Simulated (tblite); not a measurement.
C8H14N2.
Atom-mapped SMILES: `[CH:1]#[C:2][CH2:3][N:4]([CH3:5])/[N:6]=[C:7](\[CH3:8])[CH2:9][CH3:10]` (hydrogens: H11 on C1; H12, H13 on C3; H14, H15, H16 on C5; H17, H18, H19 on C8; H20, H21 on C9; H22, H23, H24 on C10)

Structure optimised with GFN2-xTB, isolated species.

Question: What internal coordinates does the optimisation give?

Answer: 
```
                     bond  length (bohr)   order
                    C1≡C2          2.263  triple
                    C2–C3          2.747  single
                    C3–N4          2.759  single
                    N4–C5          2.735  single
                    N4–N6          2.521  single
                    N6=C7          2.394  double
                    C7–C8          2.857  single
                    C7–C9          2.852  single
                   C9–C10          2.890  single
                   C1–H11          1.983  single
           C3–H12, C3–H13          2.067  single
                   C5–H14          2.072  single
           C5–H15, C5–H16          2.059  single
   C8–H17, C8–H18, C8–H19          2.058  single
           C9–H20, C9–H21          2.063  single
C10–H22, C10–H23, C10–H24          2.056  single
```

Bonds in one row agree within 0.02 bohr and their mean is given. Orders are formal, as drawn. A selection of angles:
```
      angle  degrees
  C2–C1–H11    177.9
   C1–C2–C3    175.2
   C2–C3–N4    113.0
  C2–C3–H12    110.0
  N4–C3–H12    109.5
  N4–C3–H13    106.8
 H12–C3–H13    108.2
   C3–N4–C5    114.0
   C3–N4–N6    126.2
   C5–N4–N6    112.3
  N4–C5–H14    112.1
  N4–C5–H15    109.6
  N4–C5–H16    107.9
 H14–C5–H15    108.9
   N4–N6–C7    131.1
   N6–C7–C8    130.0
   N6–C7–C9    114.5
   C8–C7–C9    115.5
  C7–C8–H17    109.7
  C7–C8–H18    111.5
 H17–C8–H18    108.3
 H18–C8–H19    108.9
  C7–C9–C10    111.8
  C7–C9–H20    109.3
  C7–C9–H21    108.4
 C10–C9–H20    109.4
 H20–C9–H21    108.6
 C9–C10–H22    111.1
 C9–C10–H23    110.3
H22–C10–H23    108.3
H23–C10–H24    108.6
```

Dihedral angles: C2–C3–N4–C5 -77° (synclinal); C3–N4–N6–C7 17° (synperiplanar); N4–N6–C7–C8 -4° (synperiplanar); N6–C7–C9–C10 107° (anticlinal). The mirror-image conformer, all signs reversed, is as good.

The 5 C–C bonds span 1.197 Å (C1≡C2, drawn triple) to 1.529 Å (C9–C10, drawn single), a spread of 0.332 Å. Of the pairs four or more bonds apart, C8···H12 is among the closest relative to their van der Waals radii: 2.58 Å, 89 % of the sum of Bondi's values. N4 (nitrogen bonded to 2 C and N) has angles 126.2°, 114.0° and 112.3°, sum 352.4°, 0.23 Å off the plane of its three neighbours. The C–N distances run from 1.267 Å (N6=C7, drawn double) to 1.460 Å (C3–N4, drawn single), a spread of 0.193 Å. N6 (C=N nitrogen) is bent (angle 131.1°).

Point group: C1 (no symmetry element, even within 0.4 Å). Its GFN2-xTB frequencies are all real (lowest 40 cm⁻¹). The numbers are those of one conformer. 3 starts were optimised and ended at 0.00, 3.50 and 3.54 kcal/mol (GFN2-xTB); the lowest of these is shown.

The numbers are calculated, not measured.

Wall time of the runs with 24 atoms in the input: GFN2-xTB harmonic vibrations run, 1.2 s; GFN2-xTB geometry optimisation, 2.3 s. They ran on one thread of Arm Neoverse V1. Each time covers all that its run computed. The hosts were shared with other jobs.
